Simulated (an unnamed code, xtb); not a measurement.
Breaking the Ga1–H2 bond in GaH5O (SMILES O.[GaH3]) (multiplicity 1 held, fragments rigid). Energies count from the point at 1.574 Å.
Geometry at that point (charge 0, multiplicity 1):
```xyz
7

Ga    -0.4504     0.2318    -0.0715
H     -0.6544     0.7089     1.4149
H      0.1412     1.2627    -1.1159
H     -1.2240    -1.0251    -0.6195
O      1.4673    -0.8353     0.3011
H      2.1412    -0.2330     0.6400
H      1.8183    -1.2161    -0.5134
```

R- and RO- levels are restricted; in cc, def2 and unpolarised 6-31G sets they are followed outwards from rest. Unrestricted levels (U-) break spin symmetry where that is lower. Active spaces are followed from a long bond inwards. Levels need not reach the same state.

Correlated levels freeze the cores. Filled d and f shells under p-block atoms count as core.

The values were computed with the unnamed code (Gaussian orbitals); xtb for the GFN methods. Values without a source in brackets are computed. The GFN methods have no spin term and hold the electronic entropy of 300 K.

Energies in kcal/mol.

```tsv
R (Å)	GFN2-xTB	R-HF/cc-pVDZ	U-HF/cc-pVDZ	U-SCS-MP2/cc-pVDZ	R-CCSD/cc-pVDZ	FIC-MRCISD+Q on CASSCF(2,2)/cc-pVDZ
1.259	21.2	27.7	27.7	27.9	28.1	28.0
1.417	2.8	5.6	5.6	5.8	6.0	5.9
1.574	0.0	0.0	0.0	0.0	0.0	0.0
1.732	3.0	3.1	3.1	2.8	2.6	2.6
1.889	8.2	10.6	10.6	10.1	9.5	9.5
2.125	17.7	25.7	25.7	24.5	23.2	23.0
2.361	28.1	41.9	41.8	42.1	37.4	36.9
2.755	45.5	67.2	57.4	67.9	57.7	56.5
3.149	61.3	88.8	63.4	77.1	72.1	69.8
3.621	76.7	109.8	65.9	80.8	82.3	78.3
4.251	89.8	131.0	66.8	82.1	87.9	82.3
5.038	97.0	149.2	67.0	82.4	89.8	83.4
```

Doubts at one or more of the structures used: a restricted determinant that unrestricted orbitals would lower (R-HF/cc-pVDZ, R-CCSD/cc-pVDZ); a spin-contaminated determinant (U-HF/cc-pVDZ, U-SCS-MP2/cc-pVDZ); other coupled-cluster roots lie near (R-CCSD/cc-pVDZ); T1 above 0.05 (R-CCSD/cc-pVDZ).

The unnamed code is an electronic-structure program.
